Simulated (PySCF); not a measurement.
**Electronic absorption of ZrMe4**

ZrMe4, C4H12Zr (singlet state).
SMILES: `[CH3][Zr]([CH3])([CH3])[CH3]`

Level of theory: TDDFT B3LYP/def2-SVPD, vertical, gas phase, core orbitals frozen in the response, def2 core potentials past Kr in PySCF 2.14.0, density-fitted response routines. Isolated species at its PBE0-D3(BJ)/def2-SVP geometry, gas phase. Spin–orbit coupling is left out.

```
state  E (eV)  E (kJ/mol)  λ (nm)       f  |μ| (D)  main configurations (H = HOMO, L = LUMO)
   S1    4.65         449   266.7  0.0000     0.01                    H-2/H-1/H→L/L+1 (≥78%)
   S2    4.65         449   266.6  0.0000     0.02                    H-2/H-1/H→L/L+1 (≥80%)
   S3    4.65         449   266.5  0.0000     0.01                     H-2/H-1/H→L/L+1 (97%)
   S4    4.86         469   255.2  0.0001     0.06                    H-2/H-1/H→L/L+1 (≥86%)
   S5    4.86         469   255.1  0.0000     0.05                    H-2/H-1/H→L/L+1 (≥78%)
   S6    4.86         469   255.0  0.0001     0.06                    H-2/H-1/H→L/L+1 (≥90%)
   S7    5.41         522   229.2  0.0000     0.04                          H-3→L/L+1 (≥97%)
   S8    5.41         522   229.1  0.0000     0.03                          H-3→L/L+1 (≥97%)
```

Triplets (Tamm–Dancoff): T1 4.42 eV, H-2/H-1/H→L/L+1 (≥76%); T2 4.42 eV, H-2/H-1/H→L/L+1 (≥81%); T3 4.42 eV, H-2/H-1/H→L/L+1 (≥96%).

The lowest singlet level (S1/S2/S3) comes at 267 nm (449 kJ/mol) in the ultraviolet; it is dark (f under 0.0005). The largest oscillator strength of a single state is 0.0001. S1/S2/S3, S4/S5/S6 and S7/S8 lie within about 0.01 eV of each other in each set. For S1 the Löwdin share of zirconium is 30% in HOMO-1 and 75% in LUMO. The listed states span 0.76 eV, and the widest gap between neighbours is 0.55 eV (S6 to S7). Of the 8 states listed, none reaches f = 0.01 and 8 stay under 0.0005. Orbitals of the list HOMO-3 to LUMO+2 that lie within 0.01 eV of each other are written together with a slash and their weights summed (≥ marks a lower bound); for degenerate orbitals outside that list single weights are arbitrary. The window holds the lowest 10 singlets. The highest level found (5.62 eV, f 0.0000 so far) is left out, since the window may have cut off a degenerate partner.

The run took 97 s wall (grids of density and orbitals included) on one thread, Intel Xeon at 2.50 GHz (x86_64) (shared host), and the process peaked at 0.93 GiB of memory.
